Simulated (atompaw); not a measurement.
# How hard is this Gd (Z = 64) PAW (atompaw) potential?

* Element: gadolinium
* Generator: atompaw 4.2.0.5
* Type: PAW
* Functional: PBE
* Relativity: scalar-relativistic
* Frozen core: [Kr] 4d10
* Valence charge: 18
* Reference configuration: 4f7 5s2 5p6 5d2 6s1 6p0
* Partial waves: 5s (bound): rc 1.75 bohr; 6s (bound): rc 3.00 bohr; 5p (bound): rc 2.30 bohr; 6p (bound, empty): rc 2.45 bohr; 5d (bound): rc 3.00 bohr; 5d channel at 0.8 Ry: rc 3.00 bohr; 4f (bound): rc 0.75 bohr; 4f channel at 3.65 Ry: rc 0.75 bohr
* Local potential: bessel scheme, radius 2.25 bohr
* Core correction: smooth core density matched at 2.50 bohr
* Augmentation charge: besselshape compensation charge, radius 2.35 bohr; PAW radius 3.00 bohr; waves and projectors: custom rrkj gramschmidtortho

The pseudo-atom Hamiltonian at the reference potential is diagonalised in spherical Bessel functions j_l(qr) that vanish at 20 bohr, with q² up to the cutoff. All-electron valence levels (Ry): 5s -3.5499, 6s -0.2701, 5p -1.9058, 6p -0.0832, 5d -0.1285, 4f -0.5354.

Question: How do the lowest levels (Ry) of each channel move with the cutoff, and are there ghosts?

Answer:

| cutoff (Ry) | s #1 | s #2 | s #3 | p #1 | p #2 | p #3 | d #1 | d #2 | f #1 | Σ f·Δε (mRy) |
| --- | --- | --- | --- | --- | --- | --- | --- | --- | --- | --- |
| 8 | -3.4582 | -0.2701 | -0.0026 | -1.8657 | -0.0695 | 0.0499 | -0.1246 | 0.0447 | 0.0898 | 4806.4 |
| 25 | -3.5497 | -0.2701 | -0.0026 | -1.9057 | -0.0831 | 0.0440 | -0.1285 | 0.0441 | 0.0898 | 4375.0 |
| 50 | -3.5499 | -0.2701 | -0.0026 | -1.9058 | -0.0832 | 0.0439 | -0.1285 | 0.0441 | 0.0898 | 4374.1 |
| 100 | -3.5499 | -0.2701 | -0.0026 | -1.9058 | -0.0832 | 0.0439 | -0.1285 | 0.0441 | 0.0898 | 4373.7 |
| 180 | -3.5499 | -0.2701 | -0.0026 | -1.9058 | -0.0832 | 0.0439 | -0.1285 | 0.0441 | -0.4296 | 737.9 |
| 400 | -3.5499 | -0.2701 | -0.0026 | -1.9058 | -0.0832 | 0.0439 | -0.1285 | 0.0441 | -0.5350 | 0.0 |

Result: no extra level below or beside the all-electron valence levels (s, p, d, f tested); 10 mRy is reached at over 300 Ry and 1 mRy at over 300 Ry.

The atompaw run behind this took 24 s on one thread (processor not recorded).
